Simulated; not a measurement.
The numbers below are computed, except where a source is named.
Task: These are the eigenvalues of the occupied orbitals of an atom or ion with whole-number occupations (eV). Code: a radial shooting solver on a logarithmic mesh with Libxc functionals. Model: scalar-relativistic Kohn-Sham, LB94 model potential, spin-polarised, spherical densities, finite nucleus; Fermi nuclear charge, rms radius of each element as measured or else 0.836 A^(1/3) + 0.57 fm.

| orbital | eigenvalue |
|---|---|
| 1s up | -130624.4 |
| 1s down | -130624.2 |
| 2s up | -30856.75 |
| 2s down | -30855.19 |
| 2p up | -26844.64 |
| 2p down | -26841.52 |
| 3s up | -12551.97 |
| 3s down | -12543.23 |
| 3p up | -11399.09 |

Which element is it, and in what charge state? The configuration may be excited. Open shells, if any, are filled with parallel spins first.

Result: Z = 94, plutonium, charge +81: Pu81+ in [Ne] 3s2 3p1. The list shows which subshells hold electrons but not how many an open one holds; the 1s level, -4800.4 hartree, gives Z - s = 98.0 by -(Z - s)^2/2, which with screening and relativity narrows Z to a few neighbours, and the depths of the outer levels then fix element, charge and occupations together.

Time and hardware: the calculation behind this took 0.25 s of wall time on one thread (processor not recorded).
